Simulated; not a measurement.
CH8F2N2Si2, SMILES `N[Si@H](F)C[Si@@H](N)F` at its PBE0-D4/def2-TZVP geometry, where that method's forces vanish. Charge 0, multiplicity 1.

```xyz
15

N     1.4678   -0.6573   -1.7537
Si    1.6743    0.4723   -0.4920
F     3.1534    0.2203    0.0722
C     0.4267    0.1795    0.8536
Si   -1.2517   -0.3878    0.3081
N    -2.4445    0.1444    1.3920
F    -1.4680    0.1764   -1.1939
H     2.2240   -0.8231   -2.3988
H     0.5744   -0.7102   -2.2188
H     1.6609    1.9053   -0.8891
H     0.8280   -0.5919    1.5216
H     0.3321    1.0952    1.4477
H    -1.3805   -1.8551    0.1697
H    -3.3800   -0.2264    1.3696
H    -2.4167    1.0586    1.8118
```

**Question.** What forces (eV/Å) does B3LYP-D4/def2-TZVPP give on these atoms? (Best estimate.)

**Answer.** The program gave:
```
N1  -0.034 -0.032 -0.078
Si2 -0.049  0.219 -0.046
F3   0.195 -0.028  0.074
C4   0.036  0.008  0.112
Si5 -0.015 -0.244  0.092
N6  -0.066  0.029  0.041
F7  -0.023  0.068 -0.178
H8  -0.012 -0.021 -0.017
H9   0.020 -0.025 -0.026
H10 -0.004 -0.082  0.018
H11 -0.024  0.059 -0.021
H12  0.009 -0.060 -0.018
H13  0.010  0.090  0.010
H14 -0.019  0.015  0.020
H15 -0.022  0.003  0.018
```

B3LYP here is the variant with VWN-RPA as its local correlation; programs differ in this.

Wall-clock times of runs on this molecule (15 atoms): PBE0-D4/def2-TZVPP single point, 3.9 s; B3LYP-D4/def2-TZVPP single point, 5.5 s; PBE0-D4/def2-TZVP relaxation, 43 s. They ran on one NVIDIA H100 GPU, with 2 threads of AMD EPYC 7R13. The hosts and some GPUs were shared, and the program was a development build.
